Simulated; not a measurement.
A set of 12 reactions (substitution), with CCSD(T)/CBS values in kJ/mol:

```json
{"reaction": "`CC(C)BS` + `NC(N)O` → `COC(N)N` + `CCBS`", "ΔE": "40.2"}
{"reaction": "`OC(F)C1C=C1` + H–F → `FC1C=C1` + `OCF`", "ΔE": "43.4"}
{"reaction": "`B[CH](O)[GeH3]` + H–F → `B[CH](F)[GeH3]` + H₂O", "ΔE": "2.6"}
{"reaction": "`OC(F)C1C=C1` + HCl → `ClC1C=C1` + `OCF`", "ΔE": "29.5"}
{"reaction": "`CC[Se][SiH2]C` + `CCC(=O)O` → `CCC(=O)OC` + `CC[Se][SiH3]`", "ΔE": "89.2"}
{"reaction": "`C[Si](C)(N)N` + `[F][Mg][SH]` → `C[S][Mg][F]` + `C[SiH](N)N`", "ΔE": "78.6"}
{"reaction": "`C=COCCCC` + `BO` → `BOCCC` + `C=COC`", "ΔE": "48.5"}
{"reaction": "`N#CC[SeH]` + `OCO` → `N#COCO` + `C[SeH]`", "ΔE": "68.3"}
{"reaction": "`C=C[CH2][GaH][Cl]` + H–F → `C=CCF` + `[Cl][GaH2]`", "ΔE": "91.3"}
{"reaction": "`CNC(O)(F)F` + `[NH2][Al]([Cl])[Cl]` → `C[NH][Al]([Cl])[Cl]` + `NC(O)(F)F`", "ΔE": "16.1"}
{"reaction": "`OBC(F)[SiH3]` + H₂Te → `FC([SiH3])[TeH]` + `BO`", "ΔE": "38.4"}
{"reaction": "`N/C=C/[CH2][AlH2]` + H₂S → `N/C=C/CS` + `[AlH3]`", "ΔE": "64.7"}
```

Isolated molecules relaxed with PBE0-D4/def2-TZVP; ΔE leaves out vibrations. CCSD(T)/CBS is the MP2 limit (def2-TZVPP, def2-QZVPP) plus CCSD(T) − MP2 in def2-TZVPP, frozen cores. This one scheme is used for every species. Double bonds are as drawn, so ΔE can hold a change between cis and trans. DFT in def2-TZVPP. B3LYP here is the variant with VWN-RPA as its local correlation; programs differ in this. def2 core potentials past Kr. For Ga, Ge, Mg, Se, Te outer-core shells are correlated without core-valence functions, which leaves a few kJ/mol of doubt a bond. Scalar relativity is left out up to krypton. Each species was taken in one conformer, which may not be the lowest.

Question: Give the mean, mean absolute and largest difference (level minus CCSD(T)/CBS, kJ/mol) for: PBE-D4, r2SCAN-D4, PBE0-D4, B3LYP-D4, r2SCAN, PBE0, HF/def2-TZVPP, MP2/def2-TZVPP, SCS-MP2/def2-TZVPP, CCSD/def2-TZVPP, HF/def2-QZVPP, MP2/def2-QZVPP, SCS-MP2/def2-QZVPP, CCSD/CBS(def2). (Estimate.)

Answer: The calculation gave: 
```tsv
level	mean	mean absolute	largest
PBE-D4	-4.6	7.4	-16.1
r2SCAN-D4	-3.4	7.9	-17.2
PBE0-D4	-2.4	6.0	-12.0
B3LYP-D4	-7.3	8.3	-18.3
r2SCAN	-4.3	8.5	-18.2
PBE0	-4.7	7.9	-18.4
HF/def2-TZVPP	-14.9	18.4	-47.4
MP2/def2-TZVPP	3.4	3.6	10.0
SCS-MP2/def2-TZVPP	-2.3	2.4	-5.6
CCSD/def2-TZVPP	-1.6	4.2	-11.8
HF/def2-QZVPP	-15.2	18.5	-48.4
MP2/def2-QZVPP	3.5	4.7	13.5
SCS-MP2/def2-QZVPP	-2.0	2.2	-5.4
CCSD/CBS(def2)	-1.0	2.0	-5.2
```

The largest T1 diagnostic in the set is 0.014, for `BO` (customary mark 0.02).

CCSD(T)/CBS is a level of theory with its own doubt, and the functionals carry their triple-zeta basis error, so these figures describe this set and don't rank the functionals.

Wall times of runs on species here (2 to 19 atoms): PBE-D4/def2-TZVPP single point (43 runs), 0.2 to 11 s each on 2 to 4 threads, plus one NVIDIA H100 GPU for 2 of the runs; r2SCAN-D4/def2-TZVPP single point (43 runs), 0.45 to 10 s each on 2 to 4 threads, plus one NVIDIA H100 GPU for 2 of the runs; MP2/def2-QZVPP single point (31 runs), 4.3 to 35 s each on 2 to 4 threads, plus one NVIDIA H100 GPU for 3 of the runs; PBE0-D4/def2-TZVP vibrational analysis (34 runs), 0.8 s to 4.3 min each on 2 to 4 threads, plus one NVIDIA H100 GPU for one of the runs. They ran on various AMD EPYC, Arm Neoverse and Intel Xeon processors (where recorded). Some hosts and some GPUs were shared, so the times are rough. The program was a development build.
